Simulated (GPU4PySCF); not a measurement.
GPU4PySCF input for Mo(Cp)2(Cl)2 (C₁₀H₁₀Cl₂Mo), SMILES [Cl][Mo+2][Cl].c1cc[cH-]c1.c1cc[cH-]c1 (of its parts, which are bonded in the computed structure), neutral, multiplicity 1, TDDFT-B3LYP/def2-SVPD. Coordinates come from a B3LYP-D3(BJ)/def2-TZVP optimisation. The spin state was assumed, not searched. The isomer is the one that the SMILES or the coordinates give; other isomers of the formula were not compared. The def2 effective core potentials stand for the cores of Mo; spin–orbit coupling is left out.

```python
import numpy as np
import cupy as cp
from pyscf import gto, lo
from gpu4pyscf import dft

mol = gto.M(
    atom='''
    Mo    0.08982129   -0.03280194   -0.00236638
    C     1.51914653   -1.43530375    1.05915815
    C     0.44405129   -2.24545371    0.57536373
    C    -0.70643158   -1.87625909    1.31492976
    C    -0.36703002   -0.83869480    2.19854116
    C     1.01203555   -0.53363319    2.04344568
    H     2.55228068   -1.54123258    0.78818346
    H     0.50156309   -3.02825118   -0.16048607
    H    -1.69926017   -2.25438807    1.15411453
    H    -1.05873799   -0.30217052    2.82151011
    H     1.56976621    0.18994550    2.61129318
    C     0.61292698    1.91584280   -1.30726293
    C     0.15619921    0.92179657   -2.18815369
    C     1.01703213   -0.20554002   -2.09789340
    C     2.03414262    0.13527301   -1.15574469
    C     1.76320758    1.43890781   -0.63265777
    H     0.10968499    2.84306396   -1.10341879
    H    -0.74803716    0.97197774   -2.76627423
    H     0.94599577   -1.10671143   -2.68088976
    H     2.90233572   -0.45709966   -0.93812300
    H     2.34898128    1.98384680    0.08672754
    Cl   -2.10947538   -0.58919856   -0.97430126
    Cl   -1.19103924    1.79020370    1.05832449
    ''',
    basis='def2-SVPD',
    ecp={'Mo': 'def2-svp'},
    charge=0,
    spin=0,
    max_memory=12000,
    verbose=3,
)
mf = dft.RKS(mol, xc='b3lyp').density_fit(auxbasis='def2-universal-jkfit')
mf.grids.atom_grid = (75, 302)
mf.conv_tol = 1e-9
mf.max_cycle = 100
mf.kernel()
td = mf.TDDFT()
td.singlet = True
td.nstates = 12
td.conv_tol = 1e-4
td.positive_eig_threshold = 1e-6
td.max_memory = 500
td.kernel(x0=td.init_guess(mf, 17))
tt = mf.TDA()
tt.singlet = False
tt.nstates = 4
tt.conv_tol = 1e-4
tt.positive_eig_threshold = 1e-6
tt.max_memory = 500
tt.kernel(x0=tt.init_guess(mf, 9))
nocc = mol.nelectron // 2
for name, t in (('singlet', td), ('triplet (TDA)', tt)):
    for e, f, (x, y) in zip(cp.asnumpy(t.e), t.oscillator_strength(), t.xy):
        w = 2 * cp.asnumpy(x)**2
        i, a = np.unravel_index(w.argmax(), w.shape)
        print(f'{name} {e * 27.211386245988:8.4f} eV  f = {f:.4f}  leading pair {i + 1} -> {nocc + a + 1} ({w[i, a]:.2f})')
```

It prints:

```
converged SCF energy = -1375.28324893002
Overwritten attributes  positive_eig_threshold  of <class 'gpu4pyscf.tdscf.rks.TDDFT'>
Excitation energies (eV)
[1.98749885 2.15007311 2.32476836 2.80150251 3.77758117 3.8191937
 3.82445259 3.88497149 4.00473824 4.03199727 4.05682257 4.17061368]
Overwritten attributes  positive_eig_threshold  of <class 'gpu4pyscf.tdscf.rks.TDA'>
Excitation energies (eV)
[1.62385945 1.6533718  1.82889127 2.33526076]
singlet   1.9875 eV  f = 0.0002  leading pair 59 -> 60 (0.97)
singlet   2.1501 eV  f = 0.0000  leading pair 59 -> 61 (0.98)
singlet   2.3248 eV  f = 0.0022  leading pair 59 -> 62 (0.99)
singlet   2.8015 eV  f = 0.0000  leading pair 59 -> 63 (0.98)
singlet   3.7776 eV  f = 0.0003  leading pair 58 -> 60 (0.98)
singlet   3.8192 eV  f = 0.0000  leading pair 57 -> 60 (0.87)
singlet   3.8245 eV  f = 0.0018  leading pair 58 -> 61 (0.99)
singlet   3.8850 eV  f = 0.0166  leading pair 57 -> 61 (0.83)
singlet   4.0047 eV  f = 0.0019  leading pair 56 -> 60 (0.85)
singlet   4.0320 eV  f = 0.0000  leading pair 58 -> 62 (0.87)
singlet   4.0568 eV  f = 0.0000  leading pair 56 -> 61 (0.77)
singlet   4.1706 eV  f = 0.0116  leading pair 57 -> 62 (0.92)
triplet (TDA)   1.6239 eV  f = 0.0000  leading pair 59 -> 61 (0.95)
triplet (TDA)   1.6534 eV  f = 0.0000  leading pair 59 -> 60 (0.94)
triplet (TDA)   1.8289 eV  f = 0.0000  leading pair 59 -> 62 (0.97)
triplet (TDA)   2.3353 eV  f = 0.0000  leading pair 59 -> 63 (0.96)
```

The run converged.
